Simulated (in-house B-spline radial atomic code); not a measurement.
Radial electron density of Po⁵⁺, [Xe] 4f14 5d10 6s1. Computed with an all-electron radial atomic-structure program (B-spline basis): scalar-relativistic (X2C) LC-wPBE, spin-polarised, spherical fractional occupations, exact exchange averaged over the configuration, Fermi nucleus of rms radius 5.5628 fm.

One-electron X2C: radii and densities carry no picture-change correction, so inner-shell <1/r> comes out high (for 1s by about 2 % at Z = 33, 5 % at 54, 10 % at 75, 30 % at 118) and <r> low.

Columns: r (bohr), 4πr²n(r) (electrons per bohr), bar.

```
0.000238    3.781 #
0.000296    5.057 #
0.000368    6.722 ##
0.000457    8.878 ##
0.000567    11.66 ###
0.000705    15.27 ####
0.000876    19.87 ######
 0.00109    25.72 #######
 0.00135    32.84 #########
 0.00168    41.73 ############
 0.00209    52.33 ##############
 0.00259    64.35 ##################
 0.00322    77.84 ######################
   0.004    91.84 #########################
 0.00497    105.2 #############################
 0.00618    116.2 ################################
 0.00767    122.9 ##################################
 0.00953    123.8 ##################################
  0.0118      119 #################################
  0.0147    110.7 ###############################
  0.0183    104.2 #############################
  0.0227    106.2 #############################
  0.0282    120.4 #################################
  0.0351    142.5 #######################################
  0.0436    158.9 ############################################
  0.0541    156.5 ###########################################
  0.0673    137.8 ######################################
  0.0836    124.9 ###################################
   0.104    135.1 #####################################
   0.129    150.6 ##########################################
    0.16    137.7 ######################################
   0.199    101.3 ############################
   0.247    86.53 ########################
   0.307    99.69 ############################
   0.382    97.71 ###########################
   0.474    67.31 ###################
   0.589    39.25 ###########
   0.732    29.55 ########
    0.91    25.47 #######
    1.13    17.75 #####
     1.4    9.489 ###
    1.74     3.97 #
    2.17     1.28 
    2.69    0.311 
    3.35  0.04628 
    4.16  0.00371 
    5.17 0.0001257 
    6.42 1.435e-06
```

On this grid the curve has 4 maxima, near 0.00953, 0.0436, 0.129, 0.307 bohr.

The 5d down radial function P(r) = rR(r), positive near the nucleus:

```csv
r (bohr),P
0.00497,0.001084
0.00767,0.003325
0.0118,0.009882
0.0183,0.02856
0.0282,0.07484
0.0436,0.1722
0.0673,0.3145
0.104,0.3787
0.16,0.1192
0.247,-0.415
0.382,-0.4581
0.589,0.3683
0.91,1.051
1.4,0.8122
2.17,0.2622
3.35,0.0294
```

Time and hardware: the calculation behind this took 5.8 s of wall time on one thread (processor not recorded).
